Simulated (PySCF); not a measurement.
This PySCF input asks for the NMR shieldings of ZnMe(N(SiH3)2), CH₉NSi₂Zn; the geometry comes from PBE0-D3(BJ)/def2-SVP.

```python
import basis_set_exchange as bse
import numpy as np
from pyscf import gto, dft
from pyscf.prop import nmr

atoms = """
Zn   -0.011894   -0.010967    1.125024
C     0.003097   -0.035187    3.052838
H    -1.013914    0.085577    3.457144
H     0.626127    0.780768    3.451001
H     0.408036   -0.987102    3.429813
N    -0.020178    0.005806   -0.725453
Si    0.016952    1.542215   -1.529081
Si   -0.025612   -1.516204   -1.557146
H     1.237569    1.728015   -2.379446
H     0.020268    2.619211   -0.482936
H    -1.174364    1.765095   -2.411919
H    -1.216839   -1.683636   -2.452492
H    -0.062987   -2.611911   -0.531364
H     1.194288   -1.725500   -2.402743
"""
names = {"Zn": "pcSseg-2", "C": "pcSseg-1", "H": "pcSseg-1", "N": "pcSseg-1", "Si": "pcSseg-1"}
basis = {el: gto.basis.parse(bse.get_basis(n, elements=[el], fmt="nwchem")) for el, n in names.items()}
mol = gto.M(atom=atoms, basis=basis, charge=0, verbose=0)
mf = dft.RKS(mol, xc="PBE0")
mf.grids.level = 2
mf.grids.alignment = dft.numint.BLKSIZE   # the property module wants whole blocks of grid points
mf.conv_tol = 1e-9
mf.kernel()

calc = nmr.RKS(mf)   # GIAO
C = mf.mo_coeff
Co = C[:, mf.mo_occ > 0]
resp = mf.gen_response(singlet=True, hermi=2)
def vind(x):   # induced exchange potential for any number of trial vectors
    d = np.einsum("pi,xij,qj->xpq", C, 2 * x.reshape(-1, C.shape[1], Co.shape[1]), Co, optimize=True)
    return np.einsum("xpq,pi,qj->xij", resp(d - d.transpose(0, 2, 1)), C, Co, optimize=True).ravel()
mo1, _ = nmr.rhf.solve_mo1(calc, with_cphf=vind)
sigma = calc.kernel(mo1)
for i, s in enumerate(sigma):   # ppm
    w = np.linalg.eigvalsh((s + s.T) / 2)
    print("%2d %-2s iso %8.1f  s11 %8.1f  s22 %8.1f  s33 %8.1f" % (i, mol.atom_pure_symbol(i), w.mean(), *w))
```

Problem. Give the expected output.

Solution. 
```
 0 Zn iso   1600.4  s11   1129.1  s22   1207.6  s33   2464.6
 1 C  iso    202.6  s11    201.5  s22    201.8  s33    204.4
 2 H  iso     31.5  s11     25.6  s22     28.1  s33     40.6
 3 H  iso     31.4  s11     25.6  s22     28.2  s33     40.5
 4 H  iso     31.4  s11     25.5  s22     28.2  s33     40.5
 5 N  iso    259.8  s11    200.0  s22    279.9  s33    299.5
 6 Si iso    407.0  s11    352.9  s22    383.8  s33    484.2
 7 Si iso    406.9  s11    352.9  s22    383.5  s33    484.2
 8 H  iso     26.4  s11     22.8  s22     24.1  s33     32.2
 9 H  iso     26.5  s11     22.0  s22     25.7  s33     31.8
10 H  iso     26.4  s11     22.8  s22     24.1  s33     32.2
11 H  iso     26.4  s11     22.8  s22     24.1  s33     32.2
12 H  iso     26.5  s11     22.0  s22     25.7  s33     31.8
13 H  iso     26.4  s11     22.8  s22     24.1  s33     32.2
```

These numbers come from an equivalent density-fitted implementation of the same equations, which agrees with the script to about 0.01 ppm for H and up to a few tenths of a ppm for heavy atoms, so last digits may differ.

Problem. Turn these shieldings into chemical shifts. Shifts are taken against calculated references (same method and geometry level): TMS for 13C (σref 184.41) and 1H (σref 31.27) and 29Si (σref 351.99); NH3 for 15N (σref 265.67).

Solution. Averaging equivalent atoms: C 1: -18.1; H 8/9/10/11/12/13: 4.86; H 2/3/4: -0.15; N 5: 5.9; Si 6/7: -54.9 ppm. No reference was computed at this level for Zn. Experimental scales use liquid or dissolved standards, which lie at an offset from isolated NH3 (liquid NH3: subtract about 20 ppm).

Size and cost of the density-fitted run: 200 basis functions, 59 s wall time on 1 thread of an Arm Neoverse V1, shared host; peak memory 1 GiB.
